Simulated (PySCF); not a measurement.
A geometry optimisation on `CC#[N]->[Mo]([Br])([Br])([Br])(<-[N]#CC)<-[N]#CC` (fac-MoBr3(NCMe)3) [quartet].

Method: PBE0-D3(BJ)/def2-SVP geometry optimisation, gas phase, def2 core potentials past Kr (PySCF 2.14.0). Start geometry: GFN2-xTB. The input is one job of a driver script: a line of settings, then coordinates in Å.

Command:
```bash
OMP_NUM_THREADS=1 python probes_run.py task.json out
```

Input:
```
{"job": {"xc": "PBE0", "basis": "def2-SVP", "d3": "d3bj", "grid": 1, "maxiter": 40, "shake": 0.03, "kind": "geom"}, "charge": 0, "multiplicity": 4}
Mo     0.952390     0.808920     0.889850
Br     0.778320     0.784340     3.415140
N      0.824120     0.868790    -1.107430
C      1.087620     0.986370    -2.243530
C      1.138250     1.112510    -3.678340
H      2.151780     0.872280    -3.938370
H      1.000030     2.168060    -3.919760
H      0.485620     0.512750    -4.194990
Br     3.428510     0.793950     0.834040
N     -1.075790     0.880680     0.906600
C     -2.245740     0.977870     1.012520
C     -3.615700     1.138290     1.168080
H     -4.016320     2.171400     0.818060
H     -3.945400     0.995640     2.217690
H     -4.177920     0.372040     0.538570
Br     0.799890     3.473930     0.795040
N      0.880020    -1.039250     0.873890
C      0.939740    -2.207480     1.000670
C      1.102060    -3.663800     1.146260
H      0.730440    -3.906740     2.162060
H      2.103340    -3.918120     0.961340
H      0.510730    -4.227480     0.385600
```

Output:
```
step   0  E = -8186.51304489  max force = 0.101689
step   1  E = -8186.55001929  max force = 0.049997
step   2  E = -8186.55942496  max force = 0.013598
step   3  E = -8186.56127496  max force = 0.006955
step   4  E = -8186.56154921  max force = 0.003052
step   5  E = -8186.56161004  max force = 0.002522
step   6  E = -8186.56163956  max force = 0.001916
step   7  E = -8186.56160060  max force = 0.001428
step   8  E = -8186.56158569  max force = 0.000812
step   9  E = -8186.56157615  max force = 0.000453
step  10  E = -8186.56156962  max force = 0.000372
step  11  E = -8186.56157314  max force = 0.000418
optimisation converged
```

Energies in Eh; «max force» is the largest Cartesian gradient component in Eh/bohr.

Question: How much energy does the optimisation release, in eV?

Answer: E(step 0) − E(last step) = 0.048528 Eh, which is 1.321 eV.

Question: Give the first gradient maximum in eV/Å.

Answer: With 1 Eh/bohr = 51.422 eV/Å, 5.229 eV/Å.

Summary of the converged run: final energy -8186.56157 Eh after 11 steps; dipole 13.81 D.

Question: Give the final coordinates.

Answer: 0.390 Å rms from the input after alignment:
```
atom  x, y, z in Å
Mo1    0.7367    0.7468    0.7675
Br2    0.5772    0.5870    3.2825
N3     0.7967    0.7943   -1.3715
C4     1.0371    1.0169   -2.4779
C5     1.4086    1.3533   -3.8329
H6     2.4708    1.1111   -3.9861
H7     1.2663    2.4328   -3.9897
H8     0.7997    0.7959   -4.5584
Br9    3.2531    0.5718    0.6145
N10   -1.4001    0.8100    0.8131
C11   -2.5092    1.0435    1.0291
C12   -3.8700    1.3979    1.3611
H13   -4.0540    2.4430    1.0714
H14   -4.0131    1.2997    2.4474
H15   -4.5847    0.7458    0.8398
Br16   0.5979    3.2641    0.6108
N17    0.7706   -1.3938    0.8080
C18    0.9881   -2.5079    1.0148
C19    1.3218   -3.8769    1.3339
H20    1.0283   -4.0919    2.3719
H21    2.4089   -4.0145    1.2345
H22    0.8053   -4.5740    0.6591
```

The run took 1.8 h of wall time on an Intel Xeon at 2.50 GHz with one thread, no GPU, shared host, and the process peaked at 2.5 GiB of memory.
Labels such as C1 count atoms from 1, the log's own numbers from 0.
